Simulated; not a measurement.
A made-up structure of CH4BClSi, closed shell:

```xyz
8
angstrom
B -0.8453 1.6649 -0.1557
Si -0.4111 -0.4890 -0.1157
C 1.3383 -1.1599 0.2920
Cl -2.0892 -1.9795 -0.5726
H 0.1772 2.4811 0.1199
H -2.0505 2.1636 -0.4355
H 1.6646 -2.3279 0.3358
H 2.2161 -0.3533 0.5318
```

It is relaxed with PBE-D4/def2-SVP and then PBE0-D4/def2-TZVP. Atoms count as bonded within 1.22 times the sum of their covalent radii (H–H: 0.88 Å). The end point is not checked to be a true minimum.

(1) Does its bonding change? (Judge from chemistry; the calculation decides.)

Answers

(1) The calculation gives: No: no bond forms or breaks.

Where it ends: The first stage lowers the energy by 1.62 eV in 5 steps. It ends as CH₄BClSi ([BH2][Si]([CH2])[Cl]):
```tsv
atom	x (Å)	y (Å)	z (Å)
B1	-0.7547	1.4861	-0.1390
Si2	-0.3680	-0.4369	-0.1036
C3	1.1944	-1.0346	0.2607
Cl4	-1.8650	-1.7691	-0.5116
H5	0.1598	2.2131	0.1065
H6	-1.8304	1.9328	-0.3879
H7	1.4861	-2.0773	0.2997
H8	1.9778	-0.3141	0.4752
```

Labels in which every atom is bracketed show which atoms are joined, not bond orders.

For scale, one of the runs: PBE0-D4/def2-TZVP relaxation, 160 basis functions, launched by `dft run in.yaml --threads 2 --pin off --events-out ev --progress --plain --max-ram 4352MiB`. Hardware: 2 CPU threads of an Arm Neoverse V2, shared host. Wall time about 33 s.
